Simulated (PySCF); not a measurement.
**Polarisability and C₆ of At²⁺ (astatine, charge +2)**

[Xe] 4f14 5d10 6s2 6p3, high-spin 4S determinant. Computed with PySCF 2.14 in aug-cc-pwCVTZ-PP with ECP60MDF, with scalar relativity through the core potential. Coupled (time-dependent) response in atomic units; α is the mean over directions.

| method | mean α (bohr³) | C₆ (like pair) | S(−4) |
| --- | --- | --- | --- |
| wB97X-V | 15.78 | 130.5 | 43.13 |

S(−4) is the Cauchy moment in α(ω) = α(0) + S(−4) ω² + …

α(iu) at wB97X-V:

```csv
u (hartree),α(iu) (bohr³)
0,15.78
0.0500,15.67
0.100,15.36
0.200,14.25
0.300,12.78
0.500,9.798
0.750,7.036
1.00,5.279
1.50,3.371
2.00,2.401
3.00,1.430
5.00,0.6772
```

For an ion, C₆ is the dispersion term alone; charge-induced terms of lower order in 1/R come first.

Energies and moments cover only the electrons outside the core potential. Spin-orbit coupling, which splits the p, d and f shells strongly at this Z, is absent. Spin-orbit coupling is strong in this species (close to jj coupling), so the high-spin LS determinant is a model state, not a physical level.
